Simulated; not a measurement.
Input (HF/def2-TZVP):

Input:
```yaml
crystal:
  periodic: [false, false, false]
  atoms:
    - {symbol: Cu, position_ang: [-0.00000000, -0.00000000, -1.21726486]}
    - {symbol: Br, position_ang: [0.00000000, 0.00000000, 1.00859089]}
basis:
  gaussian:
    orbitals: def2-TZVP
hamiltonian:
  xc: {name: HF}
relax: {f_tol: 0.003, max_steps: 100}
```

End of the output:

```
reference -114598.27272537 eV, -4211.4088451582 hartree; 32, 32 occupied and 61, 61 virtual orbitals, 828 factors
relax step   2: F+E_penalty+E_count = -114598.27272537 eV  Δ(F+E_penalty+E_count) = -3.181e-2 eV  max|allowed force component| = 2.815e-1 eV/Å  Δτ_max = 0.0273 Å  (49 SCF iters, accepted)
these checks for a lower state are left out or cut short: starts, cluster_reference, orbital_swaps, neighbouring_geometries, increment
integrals: 0.03 GiB planned
828 factors; integrals over basis functions are off by at most 2.7e-4 eV
mean field: 0.29 GiB planned
mean field -114598.27671861 eV, -4211.4089919072 hartree, gradient 1.8e-5 eV, S^2 0.000000; 0 other end points of the search recorded, 0 dependent functions left out
the calculation of the forces begins
reference -114598.27671861 eV, -4211.4089919072 hartree; 32, 32 occupied and 61, 61 virtual orbitals, 828 factors
relax step   3: F+E_penalty+E_count = -114598.27671861 eV  Δ(F+E_penalty+E_count) = -3.993e-3 eV  max|allowed force component| = 2.078e-2 eV/Å  Δτ_max = 0.0134 Å  (51 SCF iters, accepted)
these checks for a lower state are left out or cut short: starts, cluster_reference, orbital_swaps, neighbouring_geometries, increment
integrals: 0.03 GiB planned
828 factors; integrals over basis functions are off by at most 2.8e-4 eV
mean field: 0.29 GiB planned
mean field -114598.27674210 eV, -4211.4089927705 hartree, gradient 1.8e-5 eV, S^2 0.000000; 0 other end points of the search recorded, 0 dependent functions left out
the calculation of the forces begins
reference -114598.27674210 eV, -4211.4089927705 hartree; 32, 32 occupied and 61, 61 virtual orbitals, 828 factors
relax step   4: F+E_penalty+E_count = -114598.27674210 eV  Δ(F+E_penalty+E_count) = -2.349e-5 eV  max|allowed force component| = 2.275e-4 eV/Å  Δτ_max = 0.0011 Å  (50 SCF iters, accepted)
integrals: 0.03 GiB planned
828 factors; integrals over basis functions are off by at most 2.8e-4 eV
mean field: 0.29 GiB planned
mean field evaluation 64: about -114598.0988 eV, gradient 1.4e0 eV
mean field evaluation 96: about -114594.7321 eV, gradient 6.3e1 eV
mean field -114598.27674210 eV, -4211.4089927705 hartree, gradient 1.8e-5 eV, S^2 0.000000; 1 other end points of the search recorded, 0 dependent functions left out
the calculation of the forces begins
reference -114598.27674210 eV, -4211.4089927705 hartree; 32, 32 occupied and 61, 61 virtual orbitals, 828 factors
Total energy: -114598.27674210 eV, -4211.4089927705 hartree
Atom 0 at    -0.000000    -0.000000    -1.259128 Å, force     0.000000     0.000000    -0.000227 eV/Å
Atom 1 at     0.000000     0.000000     1.050454 Å, force    -0.000000    -0.000000     0.000227 eV/Å
Dipole moment:     0.000000     0.000000    -1.446840 e Å
```
